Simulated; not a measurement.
Reactions of CH6ClNSi, SMILES `CN[SiH2]Cl`.

Program: an electronic-structure code. Geometries: PBE0-D4/def2-TZVP. ΔE: electronic, gas phase. CCSD(T)/CBS is the MP2 limit (def2-TZVPP, def2-QZVPP) plus CCSD(T) − MP2 in def2-TZVPP, frozen cores. This one scheme is used for every species, atoms too. DFT in def2-TZVPP. No spin–orbit coupling; open shells (•) take unrestricted orbitals. Bonds to Ge are less sure, by a few kJ/mol each and by 10 to 20 or more in all where they break to atoms, as the def2 sets lack core-valence functions. Scalar relativity is left out up to krypton. One conformer a species, not always the lowest.

```json
{"reaction": "`CN[SiH2]Cl` + `CC=N` → `C/C=N\\[SiH2]Cl` + CH₃NH₂", "PBE-D4 (kJ/mol)": "14", "CCSD/CBS(def2) (kJ/mol)": "21", "PBE0-D4 (kJ/mol)": "16", "HF/CBS(def2) (kJ/mol)": "21", "CCSD(T)/CBS(def2) (kJ/mol)": "21"}
{"reaction": "`CN[SiH2]Cl` + NH₃ → `CN[SiH2]N` + HCl", "PBE-D4 (kJ/mol)": "58", "CCSD/CBS(def2) (kJ/mol)": "54", "PBE0-D4 (kJ/mol)": "57", "HF/CBS(def2) (kJ/mol)": "54", "CCSD(T)/CBS(def2) (kJ/mol)": "55"}
{"reaction": "`CN[SiH2]Cl` + `[OH][GeH2][S]S` → `CN[SiH](S)Cl` + `[OH][GeH2][SH]`", "PBE-D4 (kJ/mol)": "-101", "CCSD/CBS(def2) (kJ/mol)": "-109", "PBE0-D4 (kJ/mol)": "-108", "HF/CBS(def2) (kJ/mol)": "-109", "CCSD(T)/CBS(def2) (kJ/mol)": "-109"}
{"reaction": "`CN[SiH2]Cl` + `CO[SiH](O)F` → `CO[SiH](F)O[SiH2]Cl` + CH₃NH₂", "PBE-D4 (kJ/mol)": "-42", "CCSD/CBS(def2) (kJ/mol)": "-53", "PBE0-D4 (kJ/mol)": "-46", "HF/CBS(def2) (kJ/mol)": "-63", "CCSD(T)/CBS(def2) (kJ/mol)": "-51"}
{"reaction": "`CN[SiH2]Cl` + `C[SiH](S)Cl` → `C[SiH](Cl)S[SiH2]Cl` + CH₃NH₂", "PBE-D4 (kJ/mol)": "-8", "CCSD/CBS(def2) (kJ/mol)": "1", "PBE0-D4 (kJ/mol)": "-7", "HF/CBS(def2) (kJ/mol)": "15", "CCSD(T)/CBS(def2) (kJ/mol)": "-2"}
{"reaction": "`CN[SiH2]Cl` + `CO[SiH2]SC` → `CN[SiH](Cl)OC` + `CS[SiH3]`", "PBE-D4 (kJ/mol)": "-6", "CCSD/CBS(def2) (kJ/mol)": "-8", "PBE0-D4 (kJ/mol)": "-8", "HF/CBS(def2) (kJ/mol)": "-10", "CCSD(T)/CBS(def2) (kJ/mol)": "-8"}
{"reaction": "`CN[SiH2]Cl` + H–F → `CN[SiH2]F` + HCl", "PBE-D4 (kJ/mol)": "-35", "CCSD/CBS(def2) (kJ/mol)": "-43", "PBE0-D4 (kJ/mol)": "-35", "HF/CBS(def2) (kJ/mol)": "-57", "CCSD(T)/CBS(def2) (kJ/mol)": "-41"}
{"reaction": "`CN[SiH2]Cl` → `[SiH3]Cl` + `C=N`", "PBE-D4 (kJ/mol)": "192", "CCSD/CBS(def2) (kJ/mol)": "191", "PBE0-D4 (kJ/mol)": "205", "HF/CBS(def2) (kJ/mol)": "167", "CCSD(T)/CBS(def2) (kJ/mol)": "191"}
{"reaction": "`CN[SiH2]Cl` + `F[C](F)F`• → `C[N][SiH2]Cl`• + `FC(F)F`", "PBE-D4 (kJ/mol)": "10", "CCSD/CBS(def2) (kJ/mol)": "4", "PBE0-D4 (kJ/mol)": "9", "HF/CBS(def2) (kJ/mol)": "-12", "CCSD(T)/CBS(def2) (kJ/mol)": "7"}
{"reaction": "`CN[SiH2]Cl` → H• + `C[N][SiH2]Cl`•", "PBE-D4 (kJ/mol)": "458", "CCSD/CBS(def2) (kJ/mol)": "482", "PBE0-D4 (kJ/mol)": "462", "HF/CBS(def2) (kJ/mol)": "359", "CCSD(T)/CBS(def2) (kJ/mol)": "486"}
```

Largest T1 diagnostic: 0.014, for `F[C](F)F`•.

Wall times of runs on species here (2 to 14 atoms): PBE-D4/def2-TZVPP single point (24 runs), 0.2 to 10 s each on 2 to 4 threads, plus one NVIDIA H100 GPU for 4 of the runs; PBE0-D4/def2-TZVPP single point (24 runs), 0.15 to 12 s each on 2 to 4 threads, plus one NVIDIA H100 GPU for 4 of the runs; CCSD(T)/def2-TZVPP single point (24 runs), 0.25 s to 3.5 min each on 2 to 4 threads, plus one NVIDIA H100 GPU for 6 of the runs; CCSD(T)/def2-QZVPP single point (6 runs), 0.75 to 44 s each on 2 to 4 threads; PBE0-D4/def2-TZVP relaxation (24 runs), 0.65 s to 2.6 min each on 2 to 4 threads, plus one NVIDIA H100 GPU for 4 of the runs; PBE0-D4/def2-TZVP vibrational analysis (19 runs), 1.2 s to 3.2 min each on 2 to 4 threads, plus one NVIDIA H100 GPU for one of the runs. They ran on various AMD EPYC and Arm Neoverse processors (where recorded). Some hosts and some GPUs were shared, so the times are rough. The program was a development build.
